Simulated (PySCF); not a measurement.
**Electron correlation in Np⁺ (neptunium, charge +1)**

[Rn] 5f5 7s1, one real determinant (an excited configuration). Computed with PySCF 2.14 in cc-pVDZ-X2C (9s8p6d4f1g, 100 functions), with the spin-free X2C one-electron Hamiltonian (Gaussian nucleus). Frozen: [Xe] 4f14 5d10; 14 electrons correlated.

| level | correlation energy (mhartree) |
| --- | --- |
| CCSD | -371.43 |
| (T) | -15.02 |
| CCSD(T) | -386.45 |

Diagnostics: T1 = 0.013, D1 = 0.0489, largest double amplitude 0.040.

The real determinant used has ⟨L²⟩ near 24 against 30 for a pure H term, so it mixes terms. Spin-orbit coupling, absent here, splits the open shell strongly.

Cost of the coupled-cluster step: of the order of 29 core-seconds, for 14 correlated electrons.

The reference is one real determinant that mixes LS terms of this configuration.
